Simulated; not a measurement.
Method: PBE0-D3(BJ)/def2-SVP. No frequencies were computed at this level; a stability line speaks of the orbitals, not of the geometry.

Input:
```yaml
crystal:
  periodic: [false, false, false]
  atoms:
    - { symbol: C, position_ang: [-0.603428, 0.039222, -0.009775] }
    - { symbol: Si, position_ang: [1.037357, 1.016343, -0.187343] }
    - { symbol: Cl, position_ang: [2.38588, -0.551127, 0.113125] }
    - { symbol: H, position_ang: [-1.473419, 0.680272, -0.135691] }
    - { symbol: H, position_ang: [-0.67726, -0.428489, 0.972316] }
    - { symbol: H, position_ang: [-0.66913, -0.756219, -0.752632] }
basis:
  gaussian: { orbitals: def2-svp }
hamiltonian:
  xc: pbe0
  dispersion: d3bj
relax:
  max_steps: 150
```

Output:

```
WARN dft: RAYON_NUM_THREADS=6 ignored (pool sized by the plan → 6); use --threads N
Functional definition: PBE0
671 factors; integrals over basis functions are off by at most 4.1e-4 eV
mean field evaluation 1: about -21465.7375 eV, gradient 4.3e1 eV
mean field evaluation 2: about -21463.2621 eV, gradient 5.0e1 eV
mean field evaluation 4: about -21470.3346 eV, gradient 1.5e0 eV
mean field evaluation 8: about -21470.3461 eV, gradient 8.5e-3 eV
mean field -21470.34607363 eV, -789.0206650825 hartree, gradient 6.7e-5 eV, S^2 0.000000; 0 other end points of the search recorded, 0 dependent functions left out
reference -21470.34609569 eV, -789.0206658933 hartree; 20, 20 occupied and 45, 45 virtual orbitals, 671 factors
relax step   1: F+E_penalty+E_count = -21470.45883037 eV  Δ(F+E_penalty+E_count) = +0.000e0 eV  max|allowed force component| = 5.016e-1 eV/Å  Δτ_max = 0.0000 Å  (24 SCF iters, accepted)
these checks for a lower state are left out or cut short: starts, cluster_reference, orbital_swaps, neighbouring_geometries, increment
671 factors; integrals over basis functions are off by at most 4.1e-4 eV
mean field evaluation 16: about -21470.3570 eV, gradient 5.6e-3 eV
mean field -21470.36247242 eV, -789.0212677272 hartree, gradient 4.0e-5 eV, S^2 0.000000; 0 other end points of the search recorded, 0 dependent functions left out
reference -21470.36249444 eV, -789.0212685363 hartree; 20, 20 occupied and 45, 45 virtual orbitals, 671 factors
relax step   2: F+E_penalty+E_count = -21470.47577653 eV  Δ(F+E_penalty+E_count) = -1.695e-2 eV  max|allowed force component| = 2.287e-1 eV/Å  Δτ_max = 0.0368 Å  (24 SCF iters, accepted)
these checks for a lower state are left out or cut short: starts, cluster_reference, orbital_swaps, neighbouring_geometries, increment
671 factors; integrals over basis functions are off by at most 4.1e-4 eV
mean field -21470.36460894 eV, -789.0213462428 hartree, gradient 4.3e-5 eV, S^2 0.000000; 0 other end points of the search recorded, 0 dependent functions left out
reference -21470.36463098 eV, -789.0213470528 hartree; 20, 20 occupied and 45, 45 virtual orbitals, 671 factors
relax step   3: F+E_penalty+E_count = -21470.47775294 eV  Δ(F+E_penalty+E_count) = -1.976e-3 eV  max|allowed force component| = 3.676e-2 eV/Å  Δτ_max = 0.0127 Å  (24 SCF iters, accepted)
these checks for a lower state are left out or cut short: starts, cluster_reference, orbital_swaps, neighbouring_geometries, increment
671 factors; integrals over basis functions are off by at most 4.1e-4 eV
mean field -21470.36475037 eV, -789.0213514402 hartree, gradient 7.6e-6 eV, S^2 0.000000; 0 other end points of the search recorded, 0 dependent functions left out
reference -21470.36477240 eV, -789.0213522498 hartree; 20, 20 occupied and 45, 45 virtual orbitals, 671 factors
relax step   4: F+E_penalty+E_count = -21470.47799007 eV  Δ(F+E_penalty+E_count) = -2.371e-4 eV  max|allowed force component| = 1.518e-2 eV/Å  Δτ_max = 0.0057 Å  (23 SCF iters, accepted)
these checks for a lower state are left out or cut short: starts, cluster_reference, orbital_swaps, neighbouring_geometries, increment
671 factors; integrals over basis functions are off by at most 4.1e-4 eV
mean field evaluation 32: about -21470.3647 eV, gradient 6.5e-2 eV
mean field -21470.36475449 eV, -789.0213515914 hartree, gradient 2.8e-5 eV, S^2 0.000000; 0 other end points of the search recorded, 0 dependent functions left out
reference -21470.36477652 eV, -789.0213524012 hartree; 20, 20 occupied and 45, 45 virtual orbitals, 671 factors
relax step   5: F+E_penalty+E_count = -21470.47799954 eV  Δ(F+E_penalty+E_count) = -9.468e-6 eV  max|allowed force component| = 8.307e-3 eV/Å  Δτ_max = 0.0012 Å  (19 SCF iters, accepted)
671 factors; integrals over basis functions are off by at most 4.1e-4 eV
mean field -21470.36475449 eV, -789.0213515914 hartree, gradient 2.8e-5 eV, S^2 0.000000; 1 other end points of the search recorded, 0 dependent functions left out
reference -21470.36477652 eV, -789.0213524012 hartree; 20, 20 occupied and 45, 45 virtual orbitals, 671 factors
Total energy: -21470.47802157 eV, -789.0255140801 hartree
Atom 0 at    -0.600514     0.049083    -0.011793 Å, force    -0.004709    -0.008307     0.001763 eV/Å
Atom 1 at     1.016243     1.026324    -0.189478 Å, force     0.001941     0.003570    -0.000740 eV/Å
Atom 2 at     2.358088    -0.569455     0.116758 Å, force    -0.000569    -0.000465     0.000119 eV/Å
Atom 3 at    -1.485100     0.692815    -0.137884 Å, force     0.000857     0.003524    -0.000730 eV/Å
Atom 4 at    -0.648268    -0.434312     0.980262 Å, force     0.001264     0.000804    -0.000185 eV/Å
Atom 5 at    -0.640449    -0.764453    -0.757864 Å, force     0.001215     0.000875    -0.000227 eV/Å
Dipole moment:    -0.367240     0.019227    -0.005069 e Å
```

Cost: about 13 core-seconds (a rough figure).
